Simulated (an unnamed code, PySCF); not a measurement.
C3H5 (SMILES C=C[CH2-]), charge -1, singlet, at a GFN2-xTB geometry (in this run its highest filled SCF level lies above zero, so its values depend strongly on the basis, on diffuse functions most of all), with bond 8-6 at 2.4 times its length. Base run: CASSCF(4,5)/cc-pVDZ (PySCF).

PySCF was given this input:
```python
from pyscf import gto, scf, mcscf
import numpy

mol = gto.Mole()
mol.atom = '''
    C     1.249129   -0.000818   -0.143957
    C    -0.043761    0.376789    0.127233
    H     1.496123   -0.995999   -0.495123
    H     2.083556    0.681632   -0.018615
    H    -0.164016    1.412188    0.476863
    C    -1.209058   -0.344200    0.027453
    H    -2.172834    0.087060    0.278184
    H    -1.236972   -2.819340   -0.772064
'''
mol.basis = 'cc-pvdz'
mol.charge = -1
mol.spin = 0
mol.verbose = 4
mol.build()

mf = scf.RHF(mol)
mf.kernel()
mc = mcscf.CASSCF(mf, 5, 4)
mc.fix_spin_(ss=0.0)
mc.kernel()
occ = numpy.linalg.eigvalsh(mc.fcisolver.make_rdm1(mc.ci, mc.ncas, mc.nelecas))[::-1]
ss = mc.fcisolver.spin_square(mc.ci, mc.ncas, mc.nelecas)[0]
print('natural occupations', occ.round(4), ' <S^2>', round(ss, 4))
```

Programs used: unnamed code, PySCF; a row that names a program was run with it.

The base run was repeated with changes; each row names its change, and settings that it needs were set with it.

```json
[
 {"change": "base", "ΔE vs base (kcal/mol)": "0.000", "natural occupations": "1.97 1.00 1.00 0.02 0.01", "<S^2> of the state": "0.00"},
 {"change": "active space = 8 electrons, 7 orbitals", "ΔE vs base (kcal/mol)": "-12.12", "natural occupations": "1.99 1.98 1.97 1.01 1.01 0.02 0.02", "<S^2> of the state": "0.00"},
 {"change": "start = MP2 natural orbitals", "ΔE vs base (kcal/mol)": "37.41", "natural occupations": "1.98 1.91 0.08 0.02 0.00", "<S^2> of the state": "0.00"},
 {"change": "active space = 6 electrons, 6 orbitals", "ΔE vs base (kcal/mol)": "-19.06", "natural occupations": "1.97 1.93 1.01 1.00 0.07 0.02", "<S^2> of the state": "0.00"},
 {"change": "solver = newton", "ΔE vs base (kcal/mol)": "0.000", "natural occupations": "1.97 1.00 1.00 0.02 0.01", "<S^2> of the state": "0.00"},
 {"change": "code = unnamed; correction = SC-NEVPT2, all electrons", "ΔE vs base (kcal/mol)": "…", "natural occupations": "-", "<S^2> of the state": "-"},
 {"change": "conv_tol = 1e-5", "ΔE vs base (kcal/mol)": "0.000", "natural occupations": "1.97 1.00 1.00 0.02 0.01", "<S^2> of the state": "0.00"},
 {"change": "active space = 10 electrons, 9 orbitals", "ΔE vs base (kcal/mol)": "-36.86", "natural occupations": "2.00 1.98 1.97 1.94 1.01 1.00 0.07 0.02 0.02", "<S^2> of the state": "0.00"},
 {"change": "active space = 6 electrons, 5 orbitals", "ΔE vs base (kcal/mol)": "0.94", "natural occupations": "1.99 1.97 1.01 1.01 0.02", "<S^2> of the state": "0.00"},
 {"change": "fix_spin_ = off", "ΔE vs base (kcal/mol)": "-7.24", "natural occupations": "1.96 1.00 1.00 0.03 0.01", "<S^2> of the state": "2.00"},
 {"change": "orbitals = fixed (CASCI); correction = SC-NEVPT2", "ΔE vs base (kcal/mol)": "-245.4", "natural occupations": "2.00 1.00 1.00 0.00 0.00", "<S^2> of the state": "0.00"}
]
```

**Question.** Complete the blanks.

**Answer.** 
- code = unnamed; correction = SC-NEVPT2, all electrons, ΔE vs base (kcal/mol): -247.6

Active orbitals are taken around the Fermi level unless the row says otherwise; CASSCF can end in different local minima, and two programs can end on different orbitals. State-averaged rows give the lowest state.
